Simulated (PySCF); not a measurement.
Vertical excitations of a molecule C₃H₆BN₃ from PySCF with TDDFT-PBE/def2-SVPD, as energy in eV (oscillator strength): 3.33 (0.002), 3.57 (0.006), 4.66 (0.000), 5.15 (0.035), 5.20 (0.101), 5.34 (0.004), 5.51 (0.148), 5.57 (0.008), 5.74 (0.004), 6.27 (0.002). Lowest triplet (TDA): 2.94 eV. Geometry optimised at B3LYP-D3(BJ)/def2-SVP. The values are those of a single conformer.

Task: Which molecule gave these data?
A) NB1C=NC=NC1
B) CNB1C=NC=N1
C) CB(N)/N=C\C#N
D) C#C/C=N/B(N)N

Result: D, C#C/C=N/B(N)N
